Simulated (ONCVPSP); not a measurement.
**Building the ONCV potential for Sm (Z = 62) (PBEsol, scalar-relativistic).**

ONCVPSP 4.0.1 was run on this input:

```
# ATOM AND REFERENCE CONFIGURATION
# atsym  z   nc   nv     iexc    psfile
  Sm 62.00   12    2  -116133      upf
#
#   n    l    f
    1    0    2.00
    2    0    2.00
    2    1    6.00
    3    0    2.00
    3    1    6.00
    3    2   10.00
    4    0    2.00
    4    1    6.00
    4    2   10.00
    4    3    5.00
    5    0    2.00
    5    1    6.00
    5    2    1.00
    6    0    1.50
#
# PSEUDOPOTENTIAL AND OPTIMIZATION
# lmax
    2
#
#   l,   rc,      ep,       ncon, nbas, qcut
    0    2.55    0.00    4    9    2.60
    1    3.45    0.07    4    9    2.10
    2    3.60    0.00    4    8    4.80
#
# LOCAL POTENTIAL
# lloc, lpopt,  rc(5),   dvloc0
    4    5    1.65    0.00
#
# VANDERBILT-KLEINMAN-BYLANDER PROJECTORs
# l, nproj, debl
    0    1    2.90
    1    2    0.90
    2    2    1.10
#
# MODEL CORE CHARGE
# icmod, fcfact, rcfact
    0    0.00    0.00
#
# LOG DERIVATIVE ANALYSIS
# epsh1, epsh2, depsh
   -2.00    5.00    0.02
#
# OUTPUT GRID
# rlmax, drl
    6.00    0.01
#
# TEST CONFIGURATIONS
# ncnf
    4
# nvcnf
#   n    l    f
    2
    5    2    1.00
    6    0    2.00
#
    2
    5    2    1.00
    6    0    1.00
#
    2
    5    2    1.00
    6    0    0.00
#
    3
    5    2    1.00
    6    0    0.00
    6    1    1.00
#
```

Command:

```bash
oncvpsp.x < Sm.dat > Sm.out
```

Resulting log (shortened: citation, most of the input echo, consistency checks and plot data are left out):

```
ONCVPSP  (Optimized Norm-Conservinng Vanderbilt PSeudopotential)
scalar-relativistic version 4.0.1

#   n    l    f        energy (Ha)
    1    0    2.00    -1.7150661E+03
    2    0    2.00    -2.8056887E+02
    2    1    6.00    -2.5033680E+02
    3    0    2.00    -6.1771187E+01
    3    1    6.00    -5.2322328E+01
    3    2   10.00    -3.9524369E+01
    4    0    2.00    -1.2558198E+01
    4    1    6.00    -9.4473446E+00
    4    2   10.00    -5.0825965E+00
    4    3    5.00    -4.0295896E-01
    5    0    2.00    -1.8268432E+00
    5    1    6.00    -1.0647102E+00
    5    2    1.00    -2.0337294E-01
    6    0    1.50    -2.3754699E-01

Reference configufation results
  iterations    28
  all-electron total energy (Ha)   -1.04233298D+04

Begin loop to  construct optimized pseudo wave functions
and semi-local pseudopoentials for all angular momenta

Calculating optimized projector #   1

 for l=   0

    Fraction of norm inside rc  0.128709
    Optimizing pswf for qcut=   2.60 a_B^-1,  ecut=   3.37 Ha

optimize: ERROR ps0norm > uunorm, code will stop
```

The run stopped because the continuity conditions at rc already need more norm inside rc than the all-electron wave has, so norm conservation cannot be met.

The run took about 0.48 s on one core of a shared server CPU.
